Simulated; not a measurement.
## Which method gave which barrier?

Saddle point of C$_{2}$H$_{6}$BF, closed shell (C₂H₆BF ([CH3][B]([CH3])[F]) → CH₂BF ([CH2][B][F]) + CH₄; bonds formed: C2–H4; bonds broken: B1–C2, C3–H4), PBE0-D4/def2-TZVP structure:

```xyz
10
angstrom
B -0.5470 0.3183 -0.3671
C 0.9023 0.5579 0.6168
C -0.8080 -1.0236 -0.7982
H -0.1717 -0.2845 0.7210
F -1.2417 1.4679 -0.4154
H 1.6389 -0.2421 0.6652
H 1.2690 1.3223 -0.0744
H 0.7672 1.0364 1.5868
H -1.7171 -1.3324 -1.3066
H -0.0917 -1.8204 -0.6282
```

Basis: def2-TZVPP, with def2-QZVPP for the basis limit; cores frozen in the correlated methods. Extrapolation: Hartree–Fock as exp(−7.88 √X), correlation as X^−2.97. Four methods, as single points on the PBE0-D4 structures, gave these electronic barriers from the start structure: 68.47, 74.49, 83.02, 94.99 kcal/mol.

Problem. The methods were, in alphabetical order, BHLYP-D4, HF, PBE-D4, PBE0-D4. Which gave which? (Judge from chemistry; the calculation decides.)

Solution. By the calculation: PBE-D4 68.47; PBE0-D4 74.49; BHLYP-D4 83.02; HF 94.99 kcal/mol. For comparison, CCSD(T) at an estimated basis limit (MP2 extrapolated from triple and quadruple zeta, plus CCSD(T) − MP2 in triple zeta) gives 77.20 kcal/mol.

No T1 diagnostic of these runs exceeds 0.013.

Labels in which every atom is bracketed show which atoms are joined, not bond orders.

For scale, one of the runs: CCSD(T)/def2-TZVPP, 208 basis functions, launched by `dft run in.yaml --threads 4 --pin off --events-out ev --progress --plain --max-ram 9574MiB`. Time: 48 s of wall clock on 4 CPU threads of an Arm Neoverse V1; the host was shared. Peak host memory: 3 GiB.
